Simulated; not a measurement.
Problem. The mean radii <r> (bohr) of the occupied orbitals of an atom or ion are listed with their occupations. Method: Dirac Kohn-Sham, PBE, spin-unpolarised, spherical densities, finite nucleus; Fermi nuclear charge, rms radius of each element as measured or else 0.836 A^(1/3) + 0.57 fm; computed with a radial shooting solver on a logarithmic mesh with Libxc functionals.

| orbital | occ. | <r> |
|---|---|---|
| 1s1/2 | 2 | 0.01240 |
| 2s1/2 | 2 | 0.05103 |
| 2p1/2 | 2 | 0.04087 |
| 2p3/2 | 4 | 0.05188 |
| 3s1/2 | 2 | 0.1309 |
| 3p1/2 | 2 | 0.1222 |
| 3p3/2 | 4 | 0.1404 |
| 3d3/2 | 4 | 0.1202 |
| 3d5/2 | 6 | 0.1255 |

Name the element and its charge. Open shells, if any, fill j = l - 1/2 first.

Solution. Z = 98, californium, charge +70: Cf70+ in [Ar] 3d10. The 1s radius gives Z: for a bare nucleus <r> = (2 gamma + 1)/(2Z) with gamma = sqrt(1 - (Z/c)^2), 0.01223 bohr for Z = 98, and screening makes it slightly larger (0.01240 here). The occupations add up to 28, and the charge is Z minus that.

Time and hardware: the run behind this took 0.07 s of wall time on one thread of AMD EPYC 7R43. The host was shared, so the time is rough.
